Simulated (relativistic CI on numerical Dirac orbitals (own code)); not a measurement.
**Level scheme of Lv CXIV**

Calculated at this level of theory: Dirac-Coulomb-Breit CI, KLI orbitals optimised for each configuration, QED by a radiative potential, unscaled Slater integrals (own radial code, finite nucleus).

Configurations in the expansion (outside the closed core 1s2): 2s, 2p, 3s, 3p, 3d, 4s, 4p, 4d, 4f, 5s, 5p, 5d, 5f, 5g, 6s, 6p, 6d. Levels of other configurations are missing.

The lowest level is 2s 2S_1/2, with 100 % of that term; Hund's rules for 2s give 2S with J = 1/2, in agreement.

| No. | Configuration | Term | J | E (10³ cm⁻¹) | % | Lifetime (s) | jj configuration (%) |
| --- | --- | --- | --- | --- | --- | --- | --- |
| 1 | 2s | 2S | 1/2 | 0 | 100 |  | 2s (100) |
| 2 | 2p | 2P° | 1/2 | 1678 | 100 | 3.59e-10 | 2p1/2 (100) |
| 3 | 2p | 2P° | 3/2 | 117356 | 100 | 6.65e-16 | 2p3/2 (100) |
| 4 | 3s | 2S | 1/2 | 287361 | 100 | 2.80e-16 | 3s (100) |
| 5 | 3p | 2P° | 1/2 | 287620 | 100 | 1.32e-16 | 3p1/2 (100) |
| 6 | 3p | 2P° | 3/2 | 322179 | 100 | 5.60e-16 | 3p3/2 (100) |
| 7 | 3d | 2D | 3/2 | 322188 | 100 | 7.14e-17 | 3d3/2 (100) |
| 8 | 3d | 2D | 5/2 | 329124 | 100 | 9.18e-17 | 3d5/2 (100) |
| 9 | 4s | 2S | 1/2 | 381986 | 100 | 4.58e-16 | 4s (100) |
| 10 | 4p | 2P° | 1/2 | 382066 | 100 | 2.43e-16 | 4p1/2 (100) |
| 11 | 4p | 2P° | 3/2 | 396288 | 100 | 8.33e-16 | 4p3/2 (100) |
| 12 | 4d | 2D | 3/2 | 396297 | 100 | 1.61e-16 | 4d3/2 (100) |
| 13 | 4f | 2F° | 5/2 | 399259 | 100 | 3.76e-16 | 4f5/2 (100) |
| 14 | 4d | 2D | 5/2 | 399267 | 100 | 2.10e-16 | 4d5/2 (100) |
| 15 | 4f | 2F° | 7/2 | 400622 | 100 | 4.10e-16 | 4f7/2 (100) |
| 16 | 5s | 2S | 1/2 | 423512 | 100 | 7.84e-16 | 5s (100) |
| 17 | 5p | 2P° | 1/2 | 423546 | 100 | 4.37e-16 | 5p1/2 (100) |
| 18 | 5p | 2P° | 3/2 | 430659 | 100 | 1.33e-15 | 5p3/2 (100) |
| 19 | 5d | 2D | 3/2 | 430664 | 100 | 3.07e-16 | 5d3/2 (100) |
| 20 | 5f | 2F° | 5/2 | 432183 | 100 | 7.08e-16 | 5f5/2 (100) |
| 21 | 5d | 2D | 5/2 | 432187 | 100 | 4.01e-16 | 5d5/2 (100) |
| 22 | 5g | 2G | 7/2 | 432886 | 100 | 1.30e-15 | 5g7/2 (100) |
| 23 | 5f | 2F° | 7/2 | 432887 | 100 | 7.77e-16 | 5f7/2 (100) |
| 24 | 5g | 2G | 9/2 | 433294 | 100 | 1.35e-15 | 5g9/2 (100) |
| 25 | 6s | 2S | 1/2 | 445195 | 100 | 1.27e-15 | 6s (100) |
| 26 | 6p | 2P° | 1/2 | 445213 | 100 | 7.23e-16 | 6p1/2 (100) |
| 27 | 6p | 2P° | 3/2 | 449251 | 100 | 2.06e-15 | 6p3/2 (100) |
| 28 | 6d | 2D | 3/2 | 449255 | 100 | 5.25e-16 | 6d3/2 (100) |
| 29 | 6d | 2D | 5/2 | 450134 | 100 | 6.85e-16 | 6d5/2 (100) |

Energies count from the lowest computed level; ° marks odd parity; lifetimes are radiative, by E1, M1, E2, M2 decay to levels of this space only. Filled j subshells are mostly left out of the jj labels.

The mean weight of the leading LS term, summed over parents, in these 29 levels is 100 %, and that of the leading jj configuration (from the same eigenvectors) 100 %.

At this charge energies of transitions that change n are usually good to better than 1 %, and those within a shell (Δn = 0) to a few per cent.

The run behind this took 1.6 s on one thread (processor not recorded).
